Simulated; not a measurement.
The numbers below are computed, except where a source is named.
All-electron atom: the copernicium ion Cn13+ in [Rn] 5f13 (not the ground configuration). Code: a radial shooting solver on a logarithmic mesh with Libxc functionals. Model: non-relativistic Kohn-Sham, PBE, spin-polarised, spherical densities, point nucleus; open shells are filled with parallel spins first (spin-orbit coupling, left out, can overturn this in heavy ions); relativity is left out, which matters for an element this heavy.

Radial electron density D(r) = 4 pi r^2 rho(r):

```
   r/bohr * D(r) (the largest magnitude, 220, reaches the edge; | marks zero)
 0.002148 |        *
 0.002461 |          *
 0.002842 |             *
 0.003283 |                *
 0.003791 |                   *
 0.004343 |                      *
 0.005016 |                         *
 0.005793 |                             *
  0.00669 |                                *
 0.007726 |                                  *
 0.008852 |                                   *
  0.01022 |                                    *
  0.01181 |                                   *
  0.01363 |                                  *
  0.01562 |                                  *
  0.01804 |                                  *
  0.02083 |                                   *
  0.02406 |                                       *
  0.02779 |                                           *
  0.03184 |                                                *
  0.03677 |                                                    *
  0.04246 |                                                     *
  0.04904 |                                                   *
  0.05618 |                                                 *
  0.06489 |                                               *
  0.07494 |                                                *
  0.08654 |                                                   *
  0.09995 |                                                      *
   0.1145 |                                                     *
   0.1322 |                                               *
   0.1527 |                                         *
   0.1764 |                                       *
   0.2021 |                                          *
   0.2334 |                                           *
   0.2695 |                                     *
   0.3113 |                           *
   0.3595 |                   *
   0.4118 |                *
   0.4756 |                  *
   0.5493 |                  *
   0.6344 |               *
   0.7268 |           *
   0.8394 |       *
   0.9694 |     *
    1.119 |   *
    1.293 | *
    1.481 |*
    1.711 *
    1.976 *
    2.282 *
    2.614 *
    3.019 *
```

D(r) has 5 maxima, at r = 0.0102, 0.0418, 0.102, 0.224, 0.519 bohr, and minima at 0.0168, 0.0659, 0.171, 0.409 bohr, inside which lie 1.87, 11.30, 31.72, 61.92 electrons.

Run time: the calculation behind this needed 0.35 s on one thread (processor not recorded).
